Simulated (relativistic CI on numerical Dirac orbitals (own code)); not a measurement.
Method of calculation: Dirac-Coulomb-Breit CI, KLI orbitals optimised for each configuration, model QED (radiative potential, 1s self-energy scaled to tabulated hydrogen-like ionisation energies), unscaled Slater integrals (own radial code, finite nucleus).

Configurations in the expansion (outside the closed core 1s2): 2s2 2p4, 2s 2p5, 2p6, 2s2 2p3 3s, 2s2 2p3 3p, 2s2 2p3 3d, 2p5 3s, 2p5 3p, 2s 2p4 3s, 2p5 3d, 2s 2p4 3p, 2s2 2p3 4s, 2s 2p4 3d, 2s2 2p3 4p, 2s2 2p3 4d, 2s2 2p3 4f, 2s2 2p2 3s2, 2s2 2p2 3s 3p, 2s2 2p3 5s, 2s2 2p2 3s 3d, 2s2 2p3 5p, 2s2 2p2 3p2, 2s2 2p3 5d, 2s2 2p3 5f, 2s2 2p3 5g, 2s2 2p2 3p 3d, 2s 2p4 4s, 2s 2p3 3s2, 2s2 2p2 3d2, 2s 2p4 4p, 2s 2p4 4d, 2s 2p3 3s 3p, 2s 2p4 4f, 2s 2p3 3s 3d, 2s 2p3 3p2, 2s 2p3 3p 3d. Levels of other configurations are missing.

At this charge energies of transitions that change n are usually good to better than 1 %, and those within a shell (Δn = 0) to a few per cent.

Outline of the computed level scheme of Rf XCVII. Lowest level of each configuration: 2s2 2p4 3P_2 at 0.0 eV; 2s 2p5 3P°_2 at 8103.9 eV; 2p6 1S_0 at 16416.9 eV; 2s2 2p3 3s 3P°_2 at 16600.1 eV; 2s2 2p3 3p 3D_2 at 16814.8 eV; 2s2 2p3 3d 3D°_2 at 19133.5 eV; 2s 2p4 3s 5P_3 at 24601.9 eV; 2s2 2p3 4s 3P°_2 at 24686.6 eV; 2s2 2p3 4p 3P_1 at 24768.6 eV.

Some strong electric-dipole decays among the lowest 45 levels: 2s2 2p3 3d 3D°_3 → 2s2 2p4 3P_2 (9.6e+15 s⁻¹); 2s2 2p3 3d 1P°_1 → 2s2 2p4 1S_0 (5.9e+15 s⁻¹); 2s2 2p3 3d 3D°_2 → 2s2 2p4 3P_2 (4.2e+15 s⁻¹); 2p6 1S_0 → 2s 2p5 1P°_1 (1.5e+15 s⁻¹); 2s 2p4 3s 3P_2 → 2s 2p5 3P°_2 (1.3e+15 s⁻¹); 2s2 2p3 3s 1D°_2 → 2s2 2p4 1D_2 (1.3e+15 s⁻¹); 2s2 2p3 3s 3S°_1 → 2s2 2p4 3P_1 (1.2e+15 s⁻¹); 2s2 2p3 3s 1P°_1 → 2s2 2p4 3P_2 (1.2e+15 s⁻¹).

LS names give the leading component of a level, which can be under half, so a name can repeat, a term be missing and a line seem to break the LS rules.

Timing: the calculation behind this took 4 s on one thread (processor not recorded).
